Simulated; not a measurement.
Problem. The mean radii <r> (bohr) of the occupied orbitals of an atom or ion are listed with their occupations. Calculated with a radial shooting solver on a logarithmic mesh with Libxc functionals: scalar-relativistic Kohn-Sham, PBE, spin-polarised, spherical densities, finite nucleus; Fermi nuclear charge, rms radius of each element as measured or else 0.836 A^(1/3) + 0.57 fm.

orbital  occ.      <r>
1s up       1  0.01124
1s down     1  0.01124
2s up       1  0.04712
2s down     1  0.04712
2p up       3  0.04576
2p down     3  0.04576
3s up       1   0.1222
3s down     1   0.1222
3p up       3   0.1295
3p down     3   0.1295
3d up       5   0.1187
3d down     5   0.1187
4s up       1   0.2615
4s down     1   0.2615
4p up       3   0.2876
4p down     3   0.2875
4d up       5   0.2969
4d down     5   0.2969
4f up       7   0.2850
4f down     7   0.2850
5s up       1   0.5253
5s down     1   0.5253
5p up       3   0.5998
5p down     3   0.5998
5d up       5   0.6882
5d down     5   0.6881
6s up       1    1.139
6s down     1    1.137
6p up       3    1.438
6p down     3    1.432
5f up       7   0.9351
5f down     7   0.9325
7s up       1    2.752
7d up       1    5.419

Name the element and its charge. Open shells, if any, are filled with parallel spins first.

Solution. Z = 104, rutherfordium, charge +2: Rf2+ in [Rn] 5f14 7s1 7d1. The 1s radius gives Z: for a bare nucleus <r> = (2 gamma + 1)/(2Z) with gamma = sqrt(1 - (Z/c)^2), 0.01107 bohr for Z = 104, and screening makes it slightly larger (0.01124 here). The occupations add up to 102, and the charge is Z minus that.

The calculation behind this took 0.57 s on one thread (processor not recorded).
